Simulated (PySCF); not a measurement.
Intended: C$_{4}$H$_{9}$ (SMILES [CH2]CCC), doublet, at a GFN2-xTB geometry, PBE/6-31G* in PySCF.

The PySCF input:
```python
from pyscf import gto, scf, dft

mol = gto.M(
    atom='''
C     1.922369    0.444329    0.102332
C     0.534671    0.501369   -0.378714
C    -0.389795   -0.474094    0.393120
C    -1.822350   -0.403519   -0.116075
H     2.597646   -0.301048   -0.270897
H     2.227063    1.019979    0.954784
H     0.130018    1.509443   -0.253950
H     0.487944    0.233533   -1.437771
H    -0.005336   -1.489284    0.278812
H    -0.360876   -0.221881    1.454740
H    -2.455535   -1.094157    0.436844
H    -2.222835    0.600863    0.004426
H    -1.867459   -0.665958   -1.170962
''',
    basis='6-31g*',
    charge=0,
    spin=1,
    verbose=4,
)

mf = dft.UKS(mol)
mf.xc = 'pbe'
mf.disp = 'd3-bj'
mf.kernel()
```

Output, abridged:

```
basis = 6-31g*
ecp = {}

******** <class 'pyscf.dft.uks.UKS'> ********
method = UKS
initial guess = minao
damping factor = 0
level_shift factor = 0
DIIS = <class 'pyscf.scf.diis.CDIIS'>
diis_start_cycle = 1
diis_space = 8
diis_damp = 0
SCF conv_tol = 1e-09
SCF conv_tol_grad = None
SCF max_cycles = 50
direct_scf = True
direct_scf_tol = 1e-13
number electrons alpha = 17  beta = 16
XC library pyscf.dft.libxc version 7.1.2
    S. Lehtola, C. Steigemann, M. J. T. Oliveira, and M. A. L. Marques,  SoftwareX 7, 1–5 (2018)
XC functionals = pbe
    J. P. Perdew, K. Burke, and M. Ernzerhof,  Phys. Rev. Lett. 77, 3865 (1996)
    J. P. Perdew, K. Burke, and M. Ernzerhof,  Phys. Rev. Lett. 78, 1396 (1997)
    J. P. Perdew, K. Burke, and M. Ernzerhof,  Phys. Rev. Lett. 77, 3865 (1996)
    J. P. Perdew, K. Burke, and M. Ernzerhof,  Phys. Rev. Lett. 78, 1396 (1997)
radial grids:
    Treutler-Ahlrichs [JCP 102, 346 (1995); DOI:10.1063/1.469408] (M4) radial grids

becke partition: Becke, JCP 88, 2547 (1988); DOI:10.1063/1.454033
pruning grids: <function nwchem_prune>
grids dens level: 3
symmetrized grids: False
atomic radii adjust function: <function treutler_atomic_radii_adjust>
small_rho_cutoff = 0
Set gradient conv threshold to 3.16228e-05
tot grids = 144744
Traceback (most recent call last):
  File "input.py", line 28, in <module>
  File "<string>", line 2, in kernel
  File "site-packages/pyscf/scf/hf.py", line 2099, in scf
  File "site-packages/pyscf/scf/hf.py", line 133, in kernel
  File "site-packages/pyscf/scf/hf.py", line 311, in energy_tot
  File "site-packages/pyscf/scf/dispersion.py", line 256, in check_disp
ValueError: Unknown dispersion version d3-bj.
```

Task: Diagnose this run.

Result: The dispersion key is misspelt. The program stops before any SCF cycle: `ValueError: Unknown dispersion version d3-bj.`. Mend: drop it, as the mended run does, or spell it d3bj.
```diff
 mf.xc = 'pbe'
-mf.disp = 'd3-bj'
 mf.kernel()
```
The mended run converges to -157.53738 Eh.
